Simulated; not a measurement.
System: C4H10Zn (charge 0, singlet). 
Geometry from a B3LYP-D3(BJ)/def2-TZVP optimisation:
SMILES: [CH2](C)[Zn][CH2]C
```xyz
15

Zn    -0.3638    -0.1415    -0.0001
C     -0.3895    -0.0641     1.9702
C      0.9475     0.3107     2.6262
H     -0.7266    -1.0380     2.3391
H     -1.1645     0.6496     2.2674
H      0.8731     0.3374     3.7181
H      1.7367    -0.4028     2.3772
H      1.2958     1.2955     2.3057
C     -0.3290    -0.2155    -1.9705
C      0.9102     0.4121    -2.6254
H     -1.2354     0.2746    -2.3399
H     -0.4177    -1.2652    -2.2680
H      0.8742     0.3425    -3.7174
H      1.0095     1.4713    -2.3761
H      1.8322    -0.0785    -2.3044
```
Charge 0, spin multiplicity 1.

Total electronic energies in hartree. Correlated levels leave the core frozen unless marked. Spin-orbit coupling is left out. The frozen core is the preceding noble-gas configuration, with the filled d and f shells of earlier blocks. No relativistic terms. CBS marks a two-point X^-3 extrapolation of the correlation energy; Hartree-Fock from the larger set.

```tsv
level	program	energy (Eh)
HF/def2-SVP	unnamed code	-1934.71074
HF/def2-SVPD	unnamed code	-1934.72130
PBE-D3(BJ)/def2-TZVPD	unnamed code + dftd3	-1937.39159
revPBE/def2-TZVPD	unnamed code	[?]
HSE06-D4/def2-TZVPD	unnamed code + dftd4	-1937.42482
CAM-B3LYP/def2-TZVPD	unnamed code	[?]
B2GP-PLYP-D4/def2-TZVPD	unnamed code + dftd4	-1937.26004
SCS-MP2/6-31G*	unnamed code	-1935.53019
CCSD(T)/CBS(def2-TZVPPD,def2-QZVPPD)	unnamed code	-1936.5765
```

Complete the blanks.


- revPBE/def2-TZVPD, energy (Eh): -1937.71233
- CAM-B3LYP/def2-TZVPD, energy (Eh): -1937.89431
